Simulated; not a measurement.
Reactions of `FC[SiH](F)F`.

Computed with an electronic-structure code on PBE0-D4/def2-TZVP structures; ΔE is electronic, products minus reactants. CCSD(T)/CBS adds triple-zeta CCSD(T) − MP2 to the extrapolated MP2 energy (def2 sets, frozen cores). This one scheme is used for every species. Each species was taken in one conformer, which may not be the lowest.

**Question.** Order these by ΔE at CCSD(T)/CBS, lowest first. (Estimate.)
A. `FC[SiH](F)F` → `FC(F)(F)[SiH3]`
B. `FC[SiH](F)F` → `F[Si]F` + fluoromethane
C. `FC[SiH](F)F` + `N[SiH](O)O` → `O[SiH](O)N[SiH](F)F` + fluoromethane
D. `FC[SiH](F)F` + `C=C[SiH2]O` → `C=C[SiH2]O[SiH](F)F` + fluoromethane
E. `FC[SiH](F)F` + `[NH2][AlH2]` → `FC[NH][AlH2]` + `F[SiH2]F`
F. `FC[SiH](F)F` + H–F → `F[SiH](F)F` + fluoromethane
G. `FC[SiH](F)F` + HCl → `FC[SiH](F)Cl` + H–F
H. `FC[SiH](F)F` + H₂S → `FC[SiH](F)S` + H–F

**Answer.** F (-42.2 kcal/mol), D (-39.5 kcal/mol), C (-25.2 kcal/mol), E (+4.5 kcal/mol), G (+10.4 kcal/mol), H (+19.7 kcal/mol), B (+29.7 kcal/mol), A (+89.6 kcal/mol).

Largest T1 diagnostic: 0.015, for `F[Si]F`.

Wall times of runs on species here: PBE0-D4/def2-TZVP vibrational analysis (14 runs), 1.2 s to 4 min each. They ran on 2 to 4 threads of various AMD EPYC and Arm Neoverse processors (where recorded). Some shared hosts; development build.
